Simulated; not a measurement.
Input:

Input:
```yaml
crystal:
  periodic: [false, false, false]
  atoms:
    - {symbol: Zr, position_ang: [-0.00000000, -0.00000000, -0.28629840]}
    - {symbol: O, position_ang: [0.00000000, 0.00000000, 1.43149202]}
basis:
  gaussian:
    orbitals: def2-TZVPD
hamiltonian:
  xc: {name: SVWN5}
magnetization: {spin_polarized: true, initial_magnetization: 2}
```

Task: Which total energy does the run end on?

Result: -121.64207 Eh (SVWN5/def2-TZVPD). The basis has 80 functions.
